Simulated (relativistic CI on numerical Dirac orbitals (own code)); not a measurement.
## Pu69+: q coefficients

These numbers are calculated, not measured: Dirac-Coulomb-Breit CI, KLI orbitals optimised for each configuration, derivatives by finite differences, unscaled Slater integrals, QED left out (own radial code, finite nucleus).

CI space (outside the closed core [Ne]): 3s2 3p6 3d7, 3s2 3p5 3d8, 3s2 3p4 3d9, 3s 3p6 3d8, 3p6 3d9, 3s 3p5 3d9, 3s2 3p6 3d6 4s, 3s2 3p6 3d6 4p. Levels of other configurations are missing.

With x = (α/α₀)² − 1 an excitation energy changes as ω = ω₀ + qx; K = 2q/ω₀ is the relative enhancement. Terms are leading LS components, so labels can repeat.

Lowest level 3s2 3p6 3d7 4F_9/2.

| Level | ω₀ (cm⁻¹) | q (cm⁻¹) |
| --- | --- | --- |
| 3s2 3p6 3d7 2P_3/2 | 148778 | 23110 |
| 3s2 3p6 3d7 2D_5/2 | 238466 | 35390 |
| 3s2 3p6 3d7 4F_7/2 | 1699034 | 1.798e+06 |
| 3s2 3p6 3d7 4F_9/2 | 1761509 | 1.776e+06 |
| 3s2 3p6 3d7 4P_3/2 | 1815044 | 1.813e+06 |
| 3s2 3p6 3d7 4P_5/2 | 1842484 | 1.813e+06 |
| 3s2 3p6 3d7 2P_1/2 | 1848794 | 1.806e+06 |
| 3s2 3p6 3d7 2H_11/2 | 1850509 | 1.764e+06 |
| 3s2 3p6 3d7 2F_7/2 | 1945243 | 1.796e+06 |
| 3s2 3p6 3d7 2F_5/2 | 1986076 | 1.795e+06 |
| 3s2 3p6 3d7 2D_3/2 | 2201160 | 1.819e+06 |
| 3s2 3p6 3d7 4F_5/2 | 3470317 | 3.591e+06 |
| 3s2 3p6 3d7 4P_3/2 | 3523478 | 3.602e+06 |

At this charge energies of transitions that change n are usually good to better than 1 %, and those within a shell (Δn = 0) to a few per cent.

**Question.** Which transition from the lowest level has the largest |K|?

**Answer.** 3s2 3p6 3d7 4F_7/2 at 1699034 cm⁻¹, K = 2.12.
